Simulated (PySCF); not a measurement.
Compound: C5H7OSi (doublet state).
Atom-mapped SMILES: `[SiH3:1][O:2][C:3]1=[C:4][CH2:5][CH:6]=[CH:7]1` (hydrogens: H8, H9, H10 on Si1; H11, H12 on C5; H13 on C6; H14 on C7)

Structure used (GFN2-xTB), in Å, numbered top down from 1:
```
atom  x, y, z in Å
Si1   -2.7735   -0.3920   -0.0784
O2    -1.4702    0.3005    0.6120
C3    -0.1695    0.1428    0.3465
C4     0.4784   -0.6508   -0.5037
C5     1.9462   -0.4611   -0.4566
C6     2.0699    0.6035    0.5960
C7     0.8536    0.9372    1.0452
H8    -3.8109    0.3205    0.6511
H9    -2.7726   -1.8369    0.1532
H10   -2.7856   -0.1361   -1.5191
H11    2.4744   -1.3731   -0.1748
H12    2.3487   -0.1287   -1.4148
H13    3.0149    1.0095    0.9075
H14    0.5956    1.6642    1.7940
```

The hyperfine couplings belong to this conformer and change with its torsions.

Computed, not measured: PySCF 2.14.0, UKS B3LYP, pcH-1 on C H O Si, non-relativistic, mean-field spin-orbit, GIAO. The structure is a single GFN2-xTB conformer in the gas phase; no vibrational or solvent corrections. The geometry wasn't refined by DFT: couplings that depend on bond lengths, twists or pyramidal angles can differ widely from those at the functional's own minimum. The SCF solution wasn't tested for stability.

The isotropic 13C couplings are +427.3, +52.3, +44.5, +38.1, +12.0 MHz. Assign them to C3; C4; C5; C6; C7.

```tsv
site	a_iso (MHz)	ρ(0) (bohr⁻³)	position	distance from C4 (Å)	spin population	largest |T| (MHz)
C3	+12.0	+0.0107	1 bond from C4	1.33	-0.10	25.6
C4	+427.3	+0.3801	largest spin population	0.00	+1.03	131.8
C5	+38.1	+0.0339	1 bond from C4	1.48	-0.01	11.9
C6	+44.5	+0.0396	2 bonds from C4	2.31	-0.01	12.7
C7	+52.3	+0.0465	2 bonds from C4	2.25	+0.07	6.8
```

ρ(0) is the spin density at the nucleus and T the dipolar tensor; a_iso includes a spin–orbit part; entries for several nuclei are means. The Mulliken spin populations are largest on C4 (+1.03), C3 (-0.10) and C7 (+0.07). C4 is the only atom above +0.15.

Means are taken over nuclei equivalent by connectivity, which assumes that they swap fast.

Time and hardware: the PySCF run behind this (14 atoms in its input) needed 1.7 min of wall time on one thread of Arm Neoverse N1, with a peak memory of 1 GiB. The host was shared, so the time is rough.
